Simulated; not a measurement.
No, 102 electrons, occupied as [Rn] 5f14 7s1 6d1 (not the ground configuration). Method: scalar-relativistic Kohn-Sham, LDA (Slater exchange, Perdew-Wang correlation), spin-unpolarised, spherical densities, point nucleus; computed with a radial shooting solver on a logarithmic mesh with Libxc functionals.

Radial electron density D(r) = 4 pi r^2 rho(r):

r (bohr)   D(r) (e/bohr)
0.0009565          37.75
0.001338           54.50
0.001858           75.59
0.0026             101.1
0.003609           126.6
0.005051           146.8
0.007011           153.3
0.009811           144.2
0.01362            132.3
0.01906            143.1
0.02646            182.7
0.03702            207.0
0.05139            178.9
0.07192            168.8
0.09984            202.7
0.1397             162.1
0.1939             135.3
0.2714             148.0
0.3767             79.07
0.5272             55.54
0.7377             46.18
1.024              25.66
1.433              12.92
1.989              4.761
2.784              1.339
3.864             0.5284
5.407             0.2122
7.507            0.06410
10.5             0.01435
14.58           0.002080

D(r) has 5 maxima, at r = 0.00679, 0.0361, 0.103, 0.247, 0.562 bohr, and minima at 0.0145, 0.0643, 0.179, 0.502 bohr, inside which lie 1.81, 10.72, 30.33, 63.52 electrons.

The run behind this took 0.25 s of wall time on one thread (processor not recorded).
